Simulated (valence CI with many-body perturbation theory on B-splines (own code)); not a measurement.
# Valence orbitals of Sg⁷⁵⁺

Method: configuration interaction combined with many-body perturbation theory (CI+MBPT): three valence electrons over a frozen Dirac-Fock core [Ar] 3d10, a basis of 11 s, 11 p, 9 d, 7 f, 5 g, 2 h, 1 i functions for each j, with the one-electron correlation potential Σ1 (screened to all orders), the two-electron term Σ2, the three-electron term Σ3, Breit, model QED; selected single and double excitations, second order for the rest (own B-spline code, finite nucleus).

The last digits are not significant, and no measured levels were compared; by estimate large intervals hold to a few tenths of a per cent, small ones and those within an open d or f shell to about a per cent.

These are the spectroscopic orbitals of the CI (the correlating ones are not listed), shaped by the core and the other valence electrons. h is the expectation value of the core's Dirac-Fock operator, without the valence repulsion; Σ1 is computed up to l = 3 at one energy for each symmetry, that of its lowest orbital but kept below the first core excitation, so for empty shells it is not the orbital's own correlation shift; Breit and QED include the response of the core.

```tsv
Orbital	h (hartree)	Σ1 (cm⁻¹)	Breit (cm⁻¹)	QED (cm⁻¹)	⟨r⟩ (bohr)
4s1/2	-255.95	-19026	71996	53014	0.2301
5s1/2	-153.86	-6951	32239	24706	0.3836
6s1/2	-102.62	-3403	16869	13343	0.5772
7s1/2	-73.284	-1948	10059	8028	0.8099
4p1/2	-248.95	-21251	112369	11050	0.2243
5p1/2	-150.43	-7808	50912	5156	0.3806
6p1/2	-100.71	-3872	26631	2819	0.5762
7p1/2	-72.115	-2231	15996	1706	0.8111
4p3/2	-222.62	-15035	50444	11653	0.2528
5p3/2	-137.86	-6194	23789	5623	0.4169
6p3/2	-93.744	-3226	15345	3144	0.6203
7p3/2	-67.859	-1911	9386	1933	0.8630
4d3/2	-212.84	-18753	46687	-1157	0.2387
5d3/2	-133.11	-7436	22318	-442	0.4065
6d3/2	-91.09	-3827	12404	-216	0.6134
4d5/2	-207.84	-16533	30285	1055	0.2458
5d5/2	-130.63	-6527	13848	619	0.4152
6d5/2	-89.684	-3360	7773	379	0.6238
4f5/2	-197.91	-17396	22512	-1622	0.2175
5f5/2	-126.15	-5790	9527	-772	0.3911
4f7/2	-196.29	-15709	11218	-495	0.2207
5f7/2	-125.27	-5277	4842	-199	0.3948
5g7/2	-122.78		1429	-238	0.3532
5g9/2	-122.37		318	35.0	0.3552
```

Among the shells of the start configuration 4s2 4p1, Σ1 is largest in size for 4p1/2, where it is 0.039 % of h.

Lowest root of each symmetry, sizes in configuration state functions:

| J | Parity | Roots | Reference | Variational | Second order | Change by selected CI (cm⁻¹) | Change by second order (cm⁻¹) |
| --- | --- | --- | --- | --- | --- | --- | --- |
| 1/2 | even | 8 | 45 | 7532 | 6043 | -6570 | 0 |
| 3/2 | even | 12 | 74 | 12848 | 8020 | -4577 | -1 |
| 5/2 | even | 13 | 79 | 16443 | 13166 | -5343 | -1 |
| 7/2 | even | 7 | 60 | 15055 | 10989 | -8403 | -3 |
| 9/2 | even | 3 | 41 | 11127 | 16903 | -8932 | -3 |
| 11/2 | even | 1 | 18 | 5149 | 7832 | -5622 | -3 |
| 1/2 | odd | 7 | 49 | 6442 | 5449 | -6662 | 0 |
| 3/2 | odd | 11 | 83 | 11097 | 9805 | -5881 | 0 |
| 5/2 | odd | 11 | 90 | 13291 | 16739 | -5935 | -1 |
| 7/2 | odd | 7 | 80 | 12998 | 17778 | -5947 | -2 |
| 9/2 | odd | 2 | 55 | 8828 | 14129 | -3502 | -4 |

The calculation behind this needed 1.7 min of wall time on one thread of Arm Neoverse V2. The host was shared with other jobs.
